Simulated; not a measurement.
VO(H2O)(acac)2 (C₁₀H₁₆O₆V). Total charge 0; doublet. Geometry PBE-D4/def2-SVP.

```xyz
33

C     1.087   -2.343   -1.433
C     1.601   -2.867   -2.753
C     1.437   -2.996   -0.231
C     1.018   -2.567    1.048
C     1.462   -3.321    2.279
C    -1.329    2.149    1.408
C    -1.681    2.769    2.739
C    -1.684    2.804    0.206
C    -1.261    2.372   -1.072
C    -1.544    3.221   -2.288
O    -2.056   -0.809   -0.129
O     1.702    0.642    0.106
O     0.342   -1.303   -1.514
O     0.266   -1.554    1.273
O    -0.690    1.037    1.471
O    -0.615    1.286   -1.298
V    -0.564   -0.314   -0.044
H     1.456    1.137    0.915
H     1.497    1.272   -0.614
H     2.257   -3.750   -2.640
H     0.739   -3.128   -3.401
H     2.155   -2.059   -3.275
H     2.089   -3.877   -0.292
H     2.129   -4.173    2.046
H     0.566   -3.692    2.821
H     1.980   -2.622    2.968
H    -2.117    3.780    2.644
H    -2.404    2.107    3.259
H    -0.776    2.808    3.379
H    -2.229    3.754    0.277
H    -1.992    4.201   -2.038
H    -2.234    2.665   -2.957
H    -0.607    3.371   -2.861
```

Single mean-field runs in def2-TZVP are fitted with def2-universal-jkfit. At HF/STO-3G the charge 0 doublet is spin-contaminated (final ⟨S²⟩ up to 1.65, 0.75 for a pure state).

Problem. Estimate the α-spin orbital energies around the gap (eV) with HF/STO-3G, PBE-D4/def2-TZVP, r2SCAN-D4/def2-TZVP, B97M-V/def2-TZVP, PBE0-D4/def2-TZVP.

Solution. 
```csv
orbital,HF/STO-3G,PBE-D4/def2-TZVP,r2SCAN-D4/def2-TZVP,B97M-V/def2-TZVP,PBE0-D4/def2-TZVP
HOMO−13,-12.57,-8.84,-9.20,-9.30,-10.43
HOMO−12,-12.45,-8.81,-9.14,-9.20,-10.35
HOMO−11,-12.39,-8.45,-8.78,-8.83,-9.98
HOMO−10,-11.98,-8.24,-8.62,-8.76,-9.96
HOMO−9,-11.75,-7.71,-8.10,-8.26,-9.50
HOMO−8,-11.42,-7.51,-7.78,-7.85,-8.98
HOMO−7,-11.33,-7.34,-7.58,-7.64,-8.81
HOMO−6,-11.28,-7.10,-7.46,-7.62,-8.73
HOMO−5,-10.18,-6.91,-7.24,-7.39,-8.54
HOMO−4,-8.72,-6.61,-6.90,-7.05,-8.17
HOMO−3,-7.66,-6.15,-6.45,-6.62,-7.69
HOMO−2,-7.27,-5.91,-6.12,-6.14,-7.03
HOMO−1,-6.10,-5.58,-5.78,-5.81,-6.67
HOMO,-3.03,-3.60,-4.26,-4.54,-6.27
LUMO,4.61,-2.59,-2.46,-2.40,-1.71
LUMO+1,6.65,-2.38,-2.25,-2.19,-1.47
LUMO+2,7.52,-1.67,-1.67,-1.71,-0.63
LUMO+3,8.25,-1.42,-1.36,-1.36,-0.36
LUMO+4,8.50,-0.59,-0.33,-0.25,0.47
LUMO+5,8.63,-0.33,-0.10,-0.22,0.63
β HOMO,-6.42,-5.58,-5.79,-5.81,-6.65
β LUMO,4.66,-2.55,-2.41,-2.33,-1.68
```

Timing: 5 timed runs behind this (inputs of 33 atoms) took 1.6 to 8 s of wall time each (median 4.8 s), on one NVIDIA H100 GPU, with 2 threads of AMD EPYC 7R13. Among them: PBE0-D4/def2-TZVP single point, 4 s; PBE-D4/def2-TZVP single point, 4.8 s; r2SCAN-D4/def2-TZVP single point, 6 s; B97M-V/def2-TZVP single point, 8 s. Launch command: `dft run in.yaml --threads 2 --pin off --events-out ev --progress --plain --max-ram 31744MiB --backend cuda --devices 0, --max-vram 18GiB`. Each time covers all that its run computed. The hosts and some GPUs were shared with other jobs. The program was a development build.
